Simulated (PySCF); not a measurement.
## TDDFT excited states: [CH12B9Si]-

Species: CH12B9Si (charge -1).
Cartesian coordinates in Å at the PBE0-D3(BJ)/def2-SVP level; atoms count from 1:
```
atom  x, y, z in Å
B1     0.286    0.219   -1.835
Si2   -0.197    0.833    0.886
B3     1.400    0.531   -0.431
B4     1.169   -1.149   -1.046
B5    -0.642   -1.255   -1.343
B6     0.905   -0.886    0.730
B7     0.047    1.593   -0.877
B8    -0.989   -0.996    0.420
B9     0.143   -2.151   -0.119
B10   -1.245    0.376   -0.867
H11    0.467    0.428   -3.012
C12   -0.527    1.692    2.515
H13   -0.449    0.981    3.350
H14   -1.541    2.119    2.504
H15    0.193    2.509    2.666
H16    2.525    0.967   -0.359
H17    2.116   -1.638   -1.619
H18   -1.297   -1.838   -2.177
H19    1.566   -1.117    1.720
H20    0.033    2.756   -1.198
H21   -1.900   -1.321    1.150
H22    0.175   -3.338    0.085
H23   -2.378    0.676   -1.163
```

The calculation used TDDFT wB97X-D/def2-SVPD, vertical, gas phase, core orbitals frozen in the response in PySCF.

| state | E (eV) | E (kJ/mol) | λ (nm) | f | \|μ\| (D) | main configurations (H = HOMO, L = LUMO) |
| --- | --- | --- | --- | --- | --- | --- |
| S1 | 5.28 | 510 | 234.8 | 0.0002 | 0.09 | H-1→L+1 (28%), H-1→L (22%), H-1→L+5 (17%) |
| S2 | 5.44 | 525 | 227.8 | 0.014 | 0.82 | H→L (30%), H→L+1 (24%), H-1→L+4 (10%) |
| S3 | 5.48 | 529 | 226.1 | 0.0003 | 0.12 | H→L+4 (44%), H→L+6 (20%), H→L+9 (8%) |
| S4 | 5.96 | 575 | 207.9 | 0.034 | 1.22 | H→L (32%), H-1→L+4 (29%), H-1→L+6 (10%) |
| S5 | 6.25 | 603 | 198.3 | 0.0094 | 0.63 | H→L+1 (55%), H→L (23%) |
| S6 | 6.28 | 606 | 197.4 | 0.0004 | 0.13 | H-1→L (51%), H-1→L+5 (16%) |
| S7 | 6.32 | 610 | 196.0 | 0.013 | 0.73 | H-2→L (32%), H-2→L+1 (26%), H-2→L+5 (11%) |
| S8 | 6.34 | 612 | 195.5 | 0.0072 | 0.55 | H-3→L+1 (25%), H-3→L (21%), H-3→L+5 (12%) |
| S9 | 6.40 | 617 | 193.7 | 0.0004 | 0.12 | H-1→L+1 (51%), H-1→L+5 (12%), H-1→L (11%) |
| S10 | 6.48 | 626 | 191.2 | 0.066 | 1.63 | H→L+5 (30%), H-1→L+4 (16%), H→L+3 (11%) |

Triplets, Tamm–Dancoff:

```tsv
state	E (eV)	λ (nm)	main configurations (H = HOMO, L = LUMO)
T1	4.91	252.6	H→L+1 (31%), H→L (24%), H→L+5 (19%)
T2	5.10	243.1	H-1→L+1 (31%), H-1→L (23%), H-1→L+5 (20%)
T3	5.23	237.0	H→L+4 (52%), H→L+6 (21%), H→L+8 (10%)
T4	5.29	234.5	H-1→L+4 (50%), H-1→L+6 (21%), H-1→L+9 (9%)
```

The lowest singlet lies at 5.28 eV (235 nm, ultraviolet) and is dark (f under 0.0005); its leading configuration is HOMO-1→LUMO+1 (28%). The most intense listed level is S10 at 6.48 eV (191 nm, f = 0.066), 1.20 eV above S1. It is the last of those listed, so stronger ones may follow. Löwdin shares by element: HOMO boron 43% or more, silicon 12% (atoms not listed hold the other 45%); LUMO carbon 20%, hydrogen 17% or more, silicon 8% (atoms not listed hold the other 55%). Of the 10 states listed, 4 reach f = 0.01 and 4 stay under 0.0005. Weighted by f, the mean energy of these states is 6.22 eV. Orbital energies (eV): HOMO-3 -5.60, HOMO-2 -5.55, HOMO-1 -4.77, HOMO -4.63, LUMO 4.62, LUMO+1 5.05, LUMO+2 5.20. No detachment energy is given for this anion; states above it aren't bound, and a finite basis only mimics them. Singlets were solved by full linear response, triplets in the Tamm–Dancoff approximation.

Time and hardware: the TDDFT wB97X-D/def2-SVPD run behind this (23 atoms in its input) needed 2.9 min (wall time) on one thread of Intel Xeon Platinum 8488C, with a peak memory of 1.7 GiB. The host was shared with other jobs, which can slow a run.
